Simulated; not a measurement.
Results of a calculation; reference values are marked as such.
Ionisation of the radon ion Rn+, [Hg] 6p5, to [Hg] 6p4 as the strength of local exchange is varied. Code: a radial shooting solver on a logarithmic mesh with Libxc functionals. Model: Dirac Kohn-Sham, Slater X-alpha exchange (alpha = 2/3 is LDA exchange), no correlation, spin-unpolarised, spherical densities, point nucleus; open shells are shared between the two j in proportion to 2j + 1.

alpha,E(Rn+) (hartree),exchange (hartree),IE (eV),-e of the level emptied (eV),<r> of it (bohr)
0.598,-23558.1177,-360.4590,18.744,13.078 (6p3/2),2.496
0.625,-23574.3983,-376.9966,19.071,13.369 (6p3/2),2.481
0.667,-23599.7462,-402.7668,19.586,13.826 (6p3/2),2.459
0.733,-23639.6341,-443.3736,20.408,14.559 (6p3/2),2.426
0.899,-23740.2577,-546.1039,22.547,16.479 (6p3/2),2.347
1.023,-23815.7019,-623.4004,24.210,17.983 (6p3/2),2.293
1.026,-23817.5301,-625.2764,24.251,18.020 (6p3/2),2.292

NIST Atomic Spectra Database: 19.0 +/- 0.06 eV (theoretical). The Delta-SCF value meets it near alpha = 0.62. Spin polarisation and multiplet splitting are left out, so open shells lie too high by an amount that depends on their filling. Sharing an open shell by 2j + 1 raises it above the true ground level by a part of the spin-orbit splitting, which enters the differences from NIST.

Beside tabulated values, note that spin-unpolarised runs miss the spin-polarisation part of the exchange energy of open shells.

Timing: 14 timed runs behind this took 0.23 to 0.25 s of wall time each (median 0.24 s), on one thread (processor not recorded).
